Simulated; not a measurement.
Input for the program: U-CCSD(T)/cc-pV(D+d)Z on AlH5O (SMILES O.[AlH3]), a point of a bond scan (R = 2.146 Å). Files ending in .json are basis or fitting sets from the Basis Set Exchange.

Input:
```yaml
crystal:
  periodic: [false, false, false]
  atoms:
    - {symbol: Al, position_ang: [-0.69794648, 0.35567590, -0.10877087]}
    - {symbol: H, position_ang: [-1.01889317, 1.03573875, 1.90141715]}
    - {symbol: H, position_ang: [-0.19695153, 1.43627868, -1.17086149]}
    - {symbol: H, position_ang: [-1.50817342, -0.89128246, -0.67101265]}
    - {symbol: O, position_ang: [1.06451191, -0.61188158, 0.22513145]}
    - {symbol: H, position_ang: [1.76118518, -0.07063377, 0.61838144]}
    - {symbol: H, position_ang: [1.43683357, -1.06252270, -0.54379479]}
basis:
  gaussian:
    orbitals: cc-pV_D+d_Z.json
correlation: {method: ccsd_t, electrons: outside_noble_gas}
scf: {omitted_lower_state_checks: [cluster_reference]}
magnetization: {spin_polarized: true, initial_magnetization: 0}
```

It printed:

```
WARN dft: RAYON_NUM_THREADS=1 ignored (pool sized by the plan → 1); use --threads N
Functional definition: HF
these checks for a lower state are left out or cut short: cluster_reference
integrals: 0.05 GiB planned
590 factors; integrals over basis functions are off by at most 8.8e-4 eV
mean field: 0.15 GiB planned
mean field evaluation 1: about -8696.7839 eV, gradient 1.7e1 eV
mean field evaluation 2: about -8696.8086 eV, gradient 1.7e1 eV
mean field evaluation 4: about -8698.2687 eV, gradient 1.7e0 eV
mean field evaluation 8: about -8698.2894 eV, gradient 3.9e-4 eV
mean field -8698.28937065 eV, -319.6562384593 hartree, gradient 3.5e-6 eV, S^2 0.000000; 0 other end points of the search recorded, 0 dependent functions left out
6 core orbitals not correlated
reference -8698.28937065 eV, -319.6562384593 hartree; 7, 7 occupied and 49, 49 virtual orbitals, 590 factors
second order -7.78197757 eV of doubles, -0.00000000 eV of singles
coupled cluster: 0.19 GiB planned
cycle   1  -8.35354871 eV  change   -5.7e-1 eV  update   6.9e-2
cycle   2  -8.66516133 eV  change   -3.1e-1 eV  update   2.6e-2
cycle   3  -8.70471921 eV  change   -4.0e-2 eV  update   9.1e-3
cycle   4  -8.70136081 eV  change    3.4e-3 eV  update   3.1e-3
cycle   5  -8.70124509 eV  change    1.2e-4 eV  update   8.0e-4
cycle   6  -8.70102905 eV  change    2.2e-4 eV  update   2.6e-4
cycle   7  -8.70094367 eV  change    8.5e-5 eV  update   7.4e-5
cycle   8  -8.70095629 eV  change   -1.3e-5 eV  update   2.7e-5
cycle   9  -8.70096517 eV  change   -8.9e-6 eV  update   1.1e-5
perturbative correction -0.14586056 eV, -0.0053602766 hartree
Total energy: -8707.13619638 eV, -319.9813533082 hartree
Checks for a lower state left out: cluster_reference
```

Self-consistency was reached.

Cost: very roughly 2.9 core-seconds.
